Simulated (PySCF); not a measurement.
Nd(CN)2 at several levels of theory

Computed with PySCF 2.14.0 (density fitting, no spin-orbit coupling) at the geometry relaxed with PBE0:

```xyz
5
Nd(CN)2 (singlet in the valence; each metal's 4f electrons, 4 of them, lie in its core potential, out of spins and levels)
Nd    0.0000    0.0000   -0.2895
C     2.3168    0.0000    0.8071
N     3.4504    0.0000    1.0889
C    -2.3168    0.0000    0.8071
N    -3.4504    0.0000    1.0889
```

```tsv
level	basis	state	HOMO (eV)	gap (eV)	charge on Nd1 (e)	population of f-type functions on Nd1 (polarisation alone where 4f lies in the core)	dipole about the centre of mass (D)	largest force component (eV/Å)
PBE0	Nd lcecp-0-SVP with ECP50, C def2-SVP, N def2-SVP	singlet	–	–	1.05	0.02	7.94	0.00
wB97X	the same	singlet	–	–	1.09	0.02	8.20	0.44
PBE0	Nd lcecp-0-TZVP with ECP50, C def2-TZVP, N def2-TZVP	singlet	–	–	1.40	0.02	8.07	0.86
```

In the lcecp rows the 4f levels are missing from HOMO and gap, and the state counts the valence alone.

Charges are Mulliken's, which hang on the basis. The relaxation used the grid (50, 194), these runs (75, 302) or, all-electron (x2c bases, spin-free X2C Hamiltonian), (99, 590).

(1) What does TPSS with Nd lcecp-0-SVP with ECP50, C def2-SVP, N def2-SVP give here?

An lcecp potential fixes the number of 4f electrons, so in runs with it no electron can move into or out of that shell; real Nd(II) is rare or takes another configuration.

Answers

(1) state singlet, charge on Nd1 (e) 0.99, population of f-type functions on Nd1 (polarisation alone where 4f lies in the core) 0.01, dipole about the centre of mass (D) 7.73, largest force component (eV/Å) 1.20. Time: 5.2 s on 2 threads of Arm Neoverse V1, on a shared host, from an already converged density.
